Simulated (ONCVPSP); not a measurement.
## Pseudopotential generation for U (Z = 92): ONCV, PBE, fully relativistic.

uranium (U), optimised norm-conserving Vanderbilt (ONCV), made with ONCVPSP 4.0.1 (PBE, fully relativistic). Core [Xe] 4f14 5d10, reference 5f3 6s2 6p6 6d1 7s2. Waves: 6s+7s: rc 2.10 bohr, ncon 4, nbas 7, qcut 4.3 1/bohr, 2 projectors; 6p: rc 1.90 bohr, ncon 3, nbas 6, qcut 3.5 1/bohr, 2 projectors, debl 1.5 Ha; 6d: rc 3.65 bohr, ncon 5, nbas 10, qcut 4.3 1/bohr, 2 projectors, debl 2.8 Ha; 5f: rc 1.55 bohr, ncon 3, nbas 8, qcut 12.8 1/bohr, 2 projectors, debl 3.3 Ha. Local part: polynomial inside 1.35 bohr (lpopt 1, dvloc0 0 Ha). Core correction: Teter function, fcfact 3.5, rcfact 1.8.

Open shells are filled in proportion to 2j + 1.

All-electron outer shells of the reference configuration (PBE, scalar-relativistic, ld1.x):

```
shell  level (eV)  outermost node (bohr)  outermost maximum (bohr)
   5d      -98.98                   0.43                      0.80
   6s      -47.86                   0.78                      1.35
   6p      -23.24                   0.89                      1.61
   7s       -4.23                   1.75                      3.50
   5f       -3.34                   0.44                      1.05
   6d       -2.33                   1.07                      2.41
```

Results:

- Cutoffs needed: 51 Ha and 59 Ha (the cutoffs (Ha) at which the residual kinetic energy of the hardest occupied pseudo-wave falls to 1 and 0.1 mHa per electron)
- Ghost test: no bound ghost flagged; GHOST(+) flagged for s at 2.79 eV, p3/2 at 94.0 eV, p1/2 at 128.0 eV
- Configuration tests: 1 of 4 tests not solved or not reliable
- rms error of d²Exc/dni dnj: 6.90 mHa without and 1.53 mHa with the model core

Generation and tests took about 10 s on one core of a shared server CPU.
